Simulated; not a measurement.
Geometry (Å), basis def2-TZVPD:
```xyz
2

Cu     0.00000     0.00000    -0.05332
H      0.00000     0.00000     1.54628
```

Output of a run of the program:

```
WARN dft: RAYON_NUM_THREADS=1 ignored (pool sized by the plan → 1); use --threads N
Functional definition: B2PLYP
integrals: 0.02 GiB planned
554 factors; integrals over basis functions are off by at most 7.4e-4 eV
mean field: 0.19 GiB planned
mean field evaluation 1: about -44639.8942 eV, gradient 3.0e1 eV
mean field evaluation 2: about -44639.9197 eV, gradient 3.0e1 eV
mean field evaluation 4: about -44641.7176 eV, gradient 5.2e0 eV
mean field evaluation 8: about -44642.0374 eV, gradient 1.5e0 eV
mean field evaluation 16: about -44642.0446 eV, gradient 5.7e-3 eV
mean field evaluation 32: about -44642.0231 eV, gradient 2.8e0 eV
mean field -44642.04456360 eV, -1640.5648782477 hartree, gradient 2.6e-6 eV, S^2 2.004511; 6 other end points of the search recorded, 0 dependent functions left out
9 core orbitals not correlated
reference -44642.04468548 eV, -1640.5648827268 hartree; 7, 5 occupied and 41, 43 virtual orbitals, 554 factors
second order -11.77843752 eV of doubles, -0.00000000 eV of singles
Total energy: -44645.22486362 eV, -1640.6817521176 hartree
```

Task: Write an input that produces this run.

Result: S² near 2 and the 7 and 5 correlated occupied orbitals mark a triplet, an excited state of CuH (the ground state is a closed-shell singlet). Several inputs could match; the one computed here: 
Input:
```yaml
crystal:
  periodic: [false, false, false]
  atoms:
    - {symbol: Cu, position_ang: [-0.00000000, -0.00000000, -0.05332008]}
    - {symbol: H, position_ang: [0.00000000, 0.00000000, 1.54628228]}
basis:
  gaussian:
    orbitals: def2-TZVPD
hamiltonian:
  xc: {name: B2PLYP}
magnetization: {spin_polarized: true, initial_magnetization: 2}
correlation: {electrons: outside_noble_gas}
```
